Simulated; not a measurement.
All-electron atom: No+ in [Rn] 5f14 7s1 (the NIST ground configuration).

All-electron calculation, scalar-relativistic Kohn-Sham, Wu-Cohen GGA, spin-polarised, spherical densities, point nucleus; open shells are filled with parallel spins first (spin-orbit coupling, left out, can overturn this in heavy ions). Program: a radial shooting solver on a logarithmic mesh with Libxc functionals.

Energy parts (eV):
part                       energy
total                  -995667.38
kinetic                1239215.40
electron-nucleus      -2583658.47
Hartree                 364285.16
exchange-correlation    -15509.46

Orbitals (lengths in bohr, moments of r in powers of bohr; r(max) is where P^2 peaks):
| orbital | occ. | eigenvalue (eV) | <r^4> | <r> | r(max) |
|---|---|---|---|---|---|
| 1s up | 1 | -150470.7 | 1.093e-07 | 0.01157 | 0.006597 |
| 1s down | 1 | -150470.7 | 1.093e-07 | 0.01157 | 0.006597 |
| 2s up | 1 | -29319.16 | 0.00001418 | 0.04857 | 0.04072 |
| 2s down | 1 | -29319.15 | 0.00001418 | 0.04857 | 0.04072 |
| 2p up | 3 | -23261.17 | 0.00001473 | 0.04692 | 0.03613 |
| 2p down | 3 | -23261.17 | 0.00001473 | 0.04692 | 0.03613 |
| 3s up | 1 | -7637.980 | 0.0004999 | 0.1258 | 0.1163 |
| 3s down | 1 | -7637.982 | 0.0004999 | 0.1258 | 0.1163 |
| 3p up | 3 | -5997.442 | 0.0006589 | 0.1329 | 0.1221 |
| 3p down | 3 | -5997.444 | 0.0006589 | 0.1329 | 0.1221 |
| 3d up | 5 | -4813.969 | 0.0005178 | 0.1216 | 0.1004 |
| 3d down | 5 | -4813.970 | 0.0005178 | 0.1216 | 0.1004 |
| 4s up | 1 | -2059.634 | 0.009616 | 0.2698 | 0.2580 |
| 4s down | 1 | -2059.631 | 0.009616 | 0.2698 | 0.2580 |
| 4p up | 3 | -1527.239 | 0.01431 | 0.2960 | 0.2816 |
| 4p down | 3 | -1527.235 | 0.01431 | 0.2960 | 0.2816 |
| 4d up | 5 | -1076.245 | 0.01752 | 0.3057 | 0.2840 |
| 4d down | 5 | -1076.240 | 0.01752 | 0.3057 | 0.2840 |
| 4f up | 7 | -626.0002 | 0.01738 | 0.2946 | 0.2421 |
| 4f down | 7 | -625.9981 | 0.01738 | 0.2946 | 0.2421 |
| 5s up | 1 | -480.9220 | 0.1532 | 0.5445 | 0.5226 |
| 5s down | 1 | -480.9275 | 0.1532 | 0.5445 | 0.5226 |
| 5p up | 3 | -309.3335 | 0.2664 | 0.6212 | 0.5884 |
| 5p down | 3 | -309.3406 | 0.2664 | 0.6211 | 0.5884 |
| 5d up | 5 | -153.4823 | 0.5100 | 0.7161 | 0.6544 |
| 5d down | 5 | -153.4853 | 0.5099 | 0.7161 | 0.6544 |
| 5f up | 7 | -12.8242 | 4.758 | 1.058 | 0.7850 |
| 5f down | 7 | -12.7725 | 4.419 | 1.051 | 0.7848 |
| 6s up | 1 | -71.1326 | 3.828 | 1.204 | 1.094 |
| 6s down | 1 | -71.0981 | 3.803 | 1.203 | 1.094 |
| 6p up | 3 | -32.7750 | 11.94 | 1.565 | 1.353 |
| 6p down | 3 | -32.6055 | 11.52 | 1.555 | 1.351 |
| 6d up | 0 | -6.3321 | 233.4 | 3.034 | 2.234 |
| 6d down | 0 | -5.4746 | 213.1 | 2.944 | 2.144 |
| 7s up | 1 | -10.2017 | 246.1 | 3.368 | 2.925 |
| 7s down | 0 | -9.1232 | 244.1 | 3.353 | 2.907 |
| 7p up | 0 | -5.3666 | 1036 | 4.813 | 4.126 |

The highest occupied level is 7s up at -10.202 eV. Spin moment in Bohr magnetons: 1.

Timing: the run behind this needed 0.42 s of wall time on one thread (processor not recorded).
